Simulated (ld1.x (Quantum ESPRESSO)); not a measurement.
**Transferability test, ultrasoft potential for gold (Au)**

```json
{
  "Element": "gold (Au)",
  "Generator": "ld1.x (Quantum ESPRESSO) 7.5",
  "Type": "ultrasoft",
  "Functional": "PBEsol",
  "Relativity": "fully relativistic",
  "Frozen core": "[Xe] 4f14",
  "Valence charge": "11",
  "Reference configuration": "5d10 6s1 6p0",
  "Partial waves": "6s (bound): rcut 2.35, rcutus 2.60 bohr; 6s channel at 3.1 Ry: rcut 2.35, rcutus 2.60 bohr; 6p (bound, empty): rcut 3.10, rcutus 3.95 bohr; 6p channel at 2.9 Ry: rcut 3.10, rcutus 3.95 bohr; 5d (bound): rcut 1.15, rcutus 1.45 bohr; 5d channel at 0.9 Ry: rcut 1.15, rcutus 1.45 bohr",
  "Local potential": "all-electron potential smoothed inside 2.15 bohr (lloc = -2)",
  "Core correction": "a·sin(br)/r model core, default radius (core density twice the valence density)",
  "Augmentation charge": "built from norm-conserving waves at rcut, not smoothed further"
}
```

Open shells are filled in proportion to 2j + 1 (rel_dist='average').

Energies are relative to the spin-unpolarised reference configuration 5d10 6s1 6p0; without spin polarisation the order of configurations can differ from experiment.

```json
{"valence configuration": "5d10 6s0 6p0", "charge": "+1", "ΔE all-electron (eV)": "9.457", "error AE − PS (meV)": "-14"}
{"valence configuration": "5d9 6s0 6p0", "charge": "+2", "ΔE all-electron (eV)": "30.716", "error AE − PS (meV)": "-24"}
{"valence configuration": "5d8 6s0 6p0", "charge": "+3", "ΔE all-electron (eV)": "64.624", "error AE − PS (meV)": "-146"}
{"valence configuration": "5d9 6s1 6p1", "charge": "0", "ΔE all-electron (eV)": "7.511", "error AE − PS (meV)": "-44"}
{"valence configuration": "5d9 6s1 6p0", "charge": "+1", "ΔE all-electron (eV)": "12.186", "error AE − PS (meV)": "+22"}
{"valence configuration": "5d10 6s0 6p1", "charge": "0", "ΔE all-electron (eV)": "5.288", "error AE − PS (meV)": "-6.5"}
{"valence configuration": "5d9 6s2 6p0", "charge": "0", "ΔE all-electron (eV)": "1.692", "error AE − PS (meV)": "-45"}
```

Levels in the configuration 5d9 6s2 6p0:

```json
{"level": "5d j=3/2", "all-electron (eV)": "-9.974", "pseudo (eV)": "-10.014"}
{"level": "5d j=5/2", "all-electron (eV)": "-8.353", "pseudo (eV)": "-8.381"}
{"level": "6s j=1/2", "all-electron (eV)": "-6.721", "pseudo (eV)": "-6.661"}
```

A Bessel basis up to 400 Ry misses an occupied level by 0.36 Ry, so cutoffs and ghosts were not judged.

Timing: the run behind this needed 3.2 s of wall time on one thread (processor not recorded).
